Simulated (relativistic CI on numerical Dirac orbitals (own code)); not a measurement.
**What each ingredient does to the levels of Po⁵⁸⁺**

Base calculation: Dirac-Coulomb-Breit CI, orbitals from a KLI potential per configuration, a model potential for QED, unscaled Slater integrals.

Configurations in the expansion (outside the closed core [Ne]): 3s2 3p6 3d8, 3s2 3p5 3d9, 3s2 3p4 3d10, 3s 3p6 3d9, 3p6 3d10, 3s 3p5 3d10, 3s2 3p6 3d7 4s, 3s2 3p6 3d7 4p, 3s2 3p4 3d9 4s, 3s2 3p6 3d7 4d, 3s2 3p4 3d9 4p, 3s2 3p5 3d8 4s, 3s2 3p6 3d7 4f, 3s2 3p4 3d9 4d, 3s 3p5 3d9 4s, 3s2 3p5 3d8 4p, 3s 3p5 3d9 4p, 3s2 3p6 3d6 4s2, 3s2 3p5 3d8 4d, 3s 3p5 3d9 4d, 3s 3p6 3d8 4s, 3s2 3p6 3d6 4s 4p, 3s2 3p5 3d8 4f, 3p6 3d9 4s, 3s2 3p6 3d7 5s, 3s2 3p6 3d6 4p2, 3s2 3p6 3d6 4s 4d, 3s 3p6 3d8 4p, 3s2 3p6 3d7 5p, 3p6 3d9 4p, 3s2 3p5 3d7 4s2, 3s2 3p6 3d6 4p 4d, 3s2 3p6 3d7 5d, 3p6 3d9 4d, 3s2 3p6 3d7 5f, 3s2 3p5 3d7 4s 4p. Levels of other configurations are missing.

Variants: (1) one mean potential for all configurations. Shifts of the energy above 3s2 3p6 3d8 3F_4, in eV, for the lowest level and the first level of each name with at least 55 % of one term (blank where a level changes its place among those of its configuration and J or its character, or is not in the variant):

| Level | Base | Δ(1) |
| --- | --- | --- |
| 3s2 3p6 3d8 3F_4 | 0.00 | 0.00 |
| 3s2 3p6 3d8 3F_3 | 121.60 | +0.01 |
| 3s2 3p6 3d8 1G_4 | 138.74 | +0.01 |
| 3s2 3p6 3d8 3P_1 | 139.58 | +0.01 |
| 3s2 3p6 3d8 3F_2 | 251.64 | +0.02 |
| 3s2 3p5 3d9 3F°_4 | 553.84 | -0.25 |
| 3s2 3p5 3d9 3D°_3 | 584.44 | -0.24 |
| 3s2 3p5 3d9 1P°_1 | 597.53 | -0.24 |
| 3s2 3p5 3d9 3P°_0 | 702.62 | -0.25 |
| 3s2 3p5 3d9 3F°_3 | 704.63 | -0.25 |
| 3s2 3p4 3d10 3P_2 | 1144.27 | -0.33 |
| 3s2 3p4 3d10 1S_0 | 1169.88 | -0.32 |
| 3s2 3p5 3d9 3F°_2 | 1267.15 | -0.25 |
| 3s 3p6 3d9 3D_3 | 1447.79 | -0.08 |

At this charge energies of transitions that change n are usually good to better than 1 %, and those within a shell (Δn = 0) to a few per cent.

Ionisation energy from one configuration of each of the two ions, the ground ones as tabulated or assumed: base 6083.82 eV. The NIST ASD value (theoretical) is 6084 ± 6 eV.

LS names give the leading component of a level, which can be under half, so a name can repeat, a term be missing and a line seem to break the LS rules.

Timing: of two timed runs behind this, the shorter took 8.5 s of wall time and the longer 9.7 s, on one thread (processor not recorded).
